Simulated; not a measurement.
Someone proposes this structure and relaxes it. Hexamethyldisilane, multiplicity 3.

```xyz
26

C     -1.8363    -0.7258    -1.6378
Si    -1.1991    -0.1901     0.0238
C     -2.1152     1.4181     0.5596
C     -1.5499    -1.5653     1.3140
Si     1.1675     0.2165    -0.0320
C      1.8500     0.7465     1.6712
C      1.5967     1.5620    -1.2984
C      2.1149    -1.3590    -0.5494
H     -1.3658    -1.6732    -1.9880
H     -1.6664    -0.0029    -2.3644
H     -2.9113    -0.9256    -1.6409
H     -3.1576     1.2084     0.6650
H     -1.7987     1.7471     1.5277
H     -1.9311     2.2046    -0.1974
H     -2.6612    -1.7163     1.3708
H     -1.1199    -2.5191     1.0614
H     -1.2886    -1.2975     2.3263
H      2.9013     0.9239     1.6019
H      1.3942     1.6595     1.9747
H      1.6845    -0.0025     2.3913
H      1.2406     1.2889    -2.3346
H      1.1332     2.4693    -1.0690
H      2.6230     1.7166    -1.3633
H      1.7688    -1.7663    -1.5302
H      1.9039    -2.1908     0.1421
H      3.2224    -1.2270    -0.6243
```
Charge 0, spin multiplicity 3.

**Question.** Where does a relaxation with PBE0/def2-SVP, unrestricted as run take it?

**Answer.** After 18 energy evaluations the energy has fallen by 76.0 kcal/mol and it ends as a complex of C3H9Si + C3H9Si (closest contact H9···H22 3.1 Å), SMILES C[Si](C)C.C[Si](C)C. Against the intended bonding: No longer counted as bonds: Si2–Si5 (2.40 → 4.24 Å). The end point (C2h): very flat minimum (lowest mode 16 cm⁻¹; its symmetry is not resolved).

Final geometry:
```xyz
26

C     -2.1236    -0.0652    -1.4523
Si    -2.0186     0.5680     0.3231
C     -3.5098     1.6505     0.7395
C     -1.8750    -0.8714     1.5362
Si     2.0181    -0.5675    -0.3225
C      2.1236     0.0692     1.4517
C      1.8766     0.8697    -1.5384
C      3.5081    -1.6526    -0.7364
H     -1.2372    -0.6687    -1.7035
H     -2.1881     0.7647    -2.1729
H     -3.0168    -0.7011    -1.5861
H     -4.4455     1.0688     0.6604
H     -3.4442     2.0446     1.7655
H     -3.5869     2.5071     0.0521
H     -2.7629    -1.5251     1.4707
H     -0.9867    -1.4827     1.3118
H     -1.7924    -0.5160     2.5750
H      3.0177     0.7040     1.5844
H      1.2379     0.6744     1.7014
H      2.1867    -0.7594     2.1739
H      1.7942     0.5124    -2.5766
H      0.9889     1.4824    -1.3157
H      2.7652     1.5226    -1.4737
H      3.4421    -2.0487    -1.7616
H      3.5839    -2.5079    -0.0473
H      4.4445    -1.0720    -0.6583
```

At this level the state lies 73.8 kcal/mol above the end found at multiplicity 1. At the end point <S²> = 2.00. Which piece holds the spin is not read from the run. Distances between the pieces and their soft modes are only loosely converged. Bonds are judged by distance (1.2 times the sum of covalent radii, 1.32 for bridging hydrogen, 1.5 where pieces are held stiffly; atoms across a flat four-ring of two O, N, S or halogen bridges, and doubly bridged s-block atoms, are not joined).
